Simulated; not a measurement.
Neutral mendelevium, 101 electrons, occupied as [Xe] 4f14 5d10 5f13 6s1.75 6p6 7s2 7p0.25 (fractional occupations, a model configuration). Method: Dirac Kohn-Sham, PBE, spin-unpolarised, spherical densities, point nucleus; open shells fill j = l - 1/2 first; computed with a radial shooting solver on a logarithmic mesh with Libxc functionals.

Radial electron density D(r) = 4 pi r^2 rho(r):

| r (bohr) | D(r) (e/bohr) |
|---|---|
| 0.001635 | 68.06 |
| 0.002288 | 93.73 |
| 0.003227 | 123.2 |
| 0.004516 | 149.5 |
| 0.00637 | 165.4 |
| 0.008913 | 163.3 |
| 0.01257 | 148.7 |
| 0.01759 | 145.1 |
| 0.02462 | 170.9 |
| 0.03473 | 199.4 |
| 0.0486 | 182.2 |
| 0.06855 | 164.5 |
| 0.09592 | 196.1 |
| 0.1353 | 166.8 |
| 0.1893 | 130.7 |
| 0.2671 | 147.1 |
| 0.3737 | 82.53 |
| 0.5272 | 53.51 |
| 0.7377 | 44.97 |
| 1.041 | 24.66 |
| 1.456 | 12.15 |
| 2.054 | 4.153 |
| 2.874 | 1.377 |
| 4.054 | 0.6297 |
| 5.673 | 0.2025 |
| 8.003 | 0.03141 |
| 11.2 | 0.002701 |
| 15.8 | 0.0001055 |

D(r) has 4 maxima, at r = 0.00724, 0.0364, 0.104, 0.251 bohr, and minima at 0.0157, 0.0643, 0.180 bohr, inside which lie 2.13, 10.76, 30.26 electrons.

Time and hardware: the run behind this took 0.36 s on one thread (processor not recorded).
